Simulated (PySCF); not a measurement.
A species of formula C3H13NO2Si3 has this rotational fingerprint, computed with PBE0/pcSseg-1 in PySCF (dipole) on a GFN2-xTB geometry, gas phase:

```
Rotational constants : A = 2325, B = 452.9, C = 387.7 MHz
Dipole components    : |μa| = 2.14 D, |μb| = 1.14 D, |μc| = 0.03 D
Inertial defect      : -29.65 u·Å²
κ                    : -0.93
```

Task: Which candidate fits, each taken in the one conformer that was computed?
A. `[CH2:1]=[C:2]([O:3][SiH3:4])[Si@@H:5]([OH:6])[SiH2:7][NH:8][CH3:9]` with C1–C2–O3–Si4 1°, C1–C2–Si5–O6 121°, C2–Si5–O6–H 58°, C2–Si5–Si7–N8 -30°, Si5–Si7–N8–C9 176°
B. `[CH3:1][CH2:2][O:3][C:4](=[O:5])[SiH2:6][N:7]([SiH3:8])[SiH3:9]` with C1–C2–O3–C4 160°, C2–O3–C4–O5 1°, O3–C4–Si6–N7 180°, C4–Si6–N7–Si8 6°
C. `[CH3:1][NH:2][SiH2:3][C:4](=[O:5])[Si@H:6]([OH:7])[CH2:8][SiH3:9]` with C1–N2–Si3–C4 -168°, N2–Si3–C4–O5 -143°, Si3–C4–Si6–O7 -26°, C4–Si6–O7–H 22°, C4–Si6–C8–Si9 164°

Result: B. It is CCOC(=O)[SiH2]N([SiH3])[SiH3], a near-prolate asymmetric top, point group C1. The candidates at the same level (rigid rotor, commonest isotopes):

```json
{"SMILES": "CN[SiH2]C(=O)[Si@H](O)C[SiH3]", "A (MHz)": "1626", "B (MHz)": "486.5", "C (MHz)": "397.2", "μa (D)": "2.52", "μb (D)": "1.97", "μc (D)": "0.77", "Δ (u·Å²)": "-77.12", "point group": "C1", "rotor": "asymmetric top"}
{"SMILES": "CCOC(=O)[SiH2]N([SiH3])[SiH3]", "A (MHz)": "2325", "B (MHz)": "452.9", "C (MHz)": "387.7", "μa (D)": "2.14", "μb (D)": "1.14", "μc (D)": "0.03", "Δ (u·Å²)": "-29.65", "point group": "C1", "rotor": "near-prolate asymmetric top"}
{"SMILES": "C=C(O[SiH3])[Si@@H](O)[SiH2]NC", "A (MHz)": "1021", "B (MHz)": "724.5", "C (MHz)": "505.6", "μa (D)": "1.53", "μb (D)": "2.25", "μc (D)": "0.22", "Δ (u·Å²)": "-192.73", "point group": "C1", "rotor": "asymmetric top"}
```

`CN[SiH2]C(=O)[Si@H](O)C[SiH3]` has A 30 % too low; `C=C(O[SiH3])[Si@@H](O)[SiH2]NC` has B 60 % too high. No structure here is proved a minimum.

Timing: 3 timed runs behind this (PBE0/pcSseg-1 NMR shielding; inputs of 22 atoms) needed 92 s to 1.9 min of wall time each, on one thread of Arm Neoverse N1 or Arm Neoverse V1. The hosts were shared with other jobs.
